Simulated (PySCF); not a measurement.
Compound: 4-nitrophenolate, C₆H₄NO₃ (charge -1).
Z-matrix (Å and degrees, PBE0-D3(BJ)/def2-SVP geometry), rows numbered from 1:
```
O 
N   1  1.2315
O   2  1.2316  1  122.03
C   2  1.4131  1  119.00  3  -179.95
C   4  1.4127  2  120.28  1  -179.12
C   5  1.3710  4  120.48  2  -179.99
C   6  1.4585  5  122.87  4     0.16
O   7  1.2415  6  123.04  5   179.78
C   7  1.4585  6  113.96  5    -0.20
C   9  1.3711  7  122.88  6     0.07
H   5  1.0917  4  117.70  2     0.09
H   6  1.0942  5  120.88  4  -179.89
H   9  1.0942  7  116.25  6  -179.98
H  10  1.0917  4  117.71  2    -0.03
```

NICS = −σ at a ghost point: NICS(0) at the centroid of the ring atoms, NICS(1) 1 Å to either side along the normal of their mean plane, zz for the tensor component along that normal. Level: GIAO B3LYP/pcSseg-1 (PySCF, non-relativistic, gas phase) on the PBE0-D3(BJ)/def2-SVP geometry, one conformer.

Ring bond lengths (Å): C4–C5 1.413, C5–C6 1.371, C6–C7 1.459, C7–C9 1.458, C9–C10 1.371, C10–C4 1.413.

Q: Give the NICS values of each ring in ppm.

A: 
| ring | type | NICS(0) | NICS(1), two faces | NICS(1)zz, two faces | rms pucker (Å) | centre to ring atoms, mean (Å) |
| --- | --- | --- | --- | --- | --- | --- |
| C4–C5–C6–C7–C9–C10 | 6-membered carbocycle; formal bonds all aromatic | -3.2 | -6.0 / -6.0 | -11.7 / -11.7 | 0.00 | 1.41 |

Q: What can be read from them?

A: 
- C4–C5–C6–C7–C9–C10: mean NICS(1)zz -11.7 ppm, shielded. That is too small in size for a clear verdict by the NICS criterion.

Q: How equal are the bonds by HOMA? HOMA = 1 − mean of α(R − Ropt)² over the ring bonds, with Krygowski's 1993 parameters (CC: Ropt 1.388 Å, α 257.7 Å⁻²).

A: 
- C4–C5–C6–C7–C9–C10: HOMA 0.50 = 1 − EN − GEO, with mean bond length 1.414 Å, EN = α(Ropt − mean)² = 0.175 and GEO = α × variance = 0.329.

Q: At the second NICS(1) probe listed for ring C4–C5–C6–C7–C9–C10, 1 Å off the ring, what do the in-plane components average?

A: The isotropic value is a third of the trace: (3 × -6.0 − (-11.7))/2 = -3.2 ppm.

Q: List the ring angles.

A: 
- C4–C5–C6–C7–C9–C10: C4 119.3°, C5 120.5°, C6 122.9°, C7 114.0°, C9 122.9°, C10 120.5°; sum 720.0° against 720° for a flat convex ring.

Q: How do the values depend on the level or the medium?

A: 
| level | NICS(0), C4–C5–C6–C7–C9–C10 | mean NICS(1)zz, C4–C5–C6–C7–C9–C10 |
| --- | --- | --- |
| B3LYP/pcSseg-1, gas | -3.2 | -11.7 |
| PBE0/pcSseg-1, gas | -3.3 | -12.1 |
| PBE0/pcSseg-1, IEF-PCM acetonitrile | -3.6 | -13.1 |
| PBE0/pcSseg-1, IEF-PCM methanol | -3.6 | -13.1 |

The geometry is the same throughout; the continuum's cavity takes Bondi-type radii × 1.2.

Wall times with 14 atoms in the input: B3LYP/pcSseg-1 NMR shielding, 24 s; PBE0/pcSseg-1 NMR shielding (3 runs), 25 to 40 s each. They ran on one thread of Arm Neoverse V1. The times give a sense of scale, and aren't a controlled comparison. The machines were shared, so the times are rough.
